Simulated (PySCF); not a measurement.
## Computed structure and properties of [Sm(CH3)3]−

System: [Sm(CH3)3]− (singlet in the valence; each metal's 4f electrons, 6 of them, lie in its core potential, out of spins and levels); start: displaced along the imaginary mode (C3). Method: PySCF 2.14.0, RKS PBE0, Sm lcecp-0-SVP with ECP52, C def2-SVP, H def2-SVP; non-relativistic Hamiltonian with scalar-relativistic core potentials where named; density fitting; no spin-orbit coupling.

Input of the relaxation:

```python
mol = gto.M(atom='''
Sm     0.00000    -0.00000    -0.00053
C      2.72267    -0.00510    -0.00002
H      3.18563     0.72270    -0.74742
H      3.16299     0.29743     1.00941
H      3.18329    -1.01862    -0.23540
C     -1.35692     2.36046    -0.00002
H     -2.21869     2.39749    -0.74742
H     -1.83908     2.59051     1.00941
H     -0.70949     3.26612    -0.23540
C     -1.36576    -2.35535    -0.00002
H     -0.96694    -3.12019    -0.74742
H     -1.32391    -2.88794     1.00941
H     -2.47380    -2.24749    -0.23540''',
    basis={'Sm': 'lcecp-0-SVP', 'C': 'def2-SVP', 'H': 'def2-SVP'},
    ecp={'Sm': 'lcecp-0-SVP'},
    charge=-1, spin=0)
mf = dft.RKS(mol, xc='PBE0')
mf.grids.atom_grid = (50, 194)  # f atoms: unpruned, at least (60, 302)
mf = mf.density_fit()  # fitting sets: Sm AutoAux, C def2-universal-JKFIT, H def2-universal-JKFIT
mf.conv_tol = 1e-08; mf.max_cycle = 55
mf.kernel(dm0)  # dm0: converged density of the start geometry
# quasi-Newton relaxation in Cartesian coordinates to a largest gradient under 0.00045 Eh/bohr, steps kept in the point group
```

Run from Python with OMP_NUM_THREADS=2; the lines above give its settings. Where DIIS fails, smearing, a level shift and second-order steps follow.
It took 25 s on 2 threads of Arm Neoverse V1, with other jobs on the host, from the converged density of the start.

Course of the relaxation:

| step | energy above end (eV) | largest force component within the symmetry (eV/Å) |
| --- | --- | --- |
| 0 | 0.1010 | 0.743 |
| 1 | 0.0005 | 0.043 |
| 2 | 0.0001 | 0.021 |
| 3 | 0.0000 | 0.006 |
| 4 | 0.0000 | 0.006 |

Relaxed geometry (C3):

```xyz
13

Sm    0.0000    0.0000   -0.0052
C     2.7235   -0.0044    0.0004
H     3.1857    0.7019   -0.7263
H     3.1620    0.2891    0.9820
H     3.1861   -0.9910   -0.2280
C    -1.3579    2.3608    0.0004
H    -2.2007    2.4080   -0.7263
H    -1.8314    2.5939    0.9820
H    -0.7348    3.2547   -0.2280
C    -1.3656   -2.3564    0.0004
H    -0.9850   -3.1098   -0.7263
H    -1.3307   -2.8829    0.9820
H    -2.4513   -2.2637   -0.2280
```

```json
{"contact": "Sm1–C2 (CH3)", "Å": "2.724"}
{"contact": "Sm1–C6 (CH3)", "Å": "2.724"}
{"contact": "Sm1–C10 (CH3)", "Å": "2.724"}
```

On the finer grid (75, 302):

The HOMO is not given (4f levels lie in the core). The LUMO is not given (4f levels lie in the core) and the dipole about the centre of mass is 0.02 D. The set of Mulliken populations of Sm1 outside the core potential is s 2.39, p 6.26, d 0.65, f 0.01 and the D3(BJ) dispersion energy (not in the energies) is -0.176 eV.

```csv
atom,Mulliken (e),Löwdin (e),spin (e)
Sm1,0.69,0.53,0.00
C2,-0.53,-0.51,0.00
H3,-0.01,0.00,0.00
H4,-0.01,0.00,0.00
H5,-0.01,0.00,0.00
C6,-0.53,-0.51,0.00
H7,-0.01,0.00,0.00
H8,-0.01,0.00,0.00
H9,-0.01,0.00,0.00
C10,-0.53,-0.51,0.00
H11,-0.01,0.00,0.00
H12,-0.01,0.00,0.00
H13,-0.01,0.00,0.00
```

The 4f levels lie in the core potential and are missing. Their spin isn't counted.

On the grid (50, 194), as all that follows. Harmonic modes: 3 unstable but soft, so probably a saddle point, though modes this soft are near the noise (counted below −25 cm⁻¹); lowest -38 cm⁻¹ (negative: unstable), highest 3017 cm⁻¹, zero-point energy 2.567 eV.

Taking off one CH3 (charge -1, singlet; the rest: singlet) in vacuum, both parts rigid, costs 3.58 eV; the small basis without counterpoise inflates it.

Rigid scan of CH3 along the line from its metal:

```tsv
distance to C2 (Å)	energy (eV)
2.42	0.257
2.52	0.101
2.62	0.022
2.72	0.000
2.82	0.019
2.92	0.068
3.12	0.220
3.42	0.508
3.82	0.896
4.32	1.314
```

One start shape was tried, so this needn't be the lowest isomer.

An lcecp potential fixes the number of 4f electrons, so in runs with it no electron can move into or out of that shell.
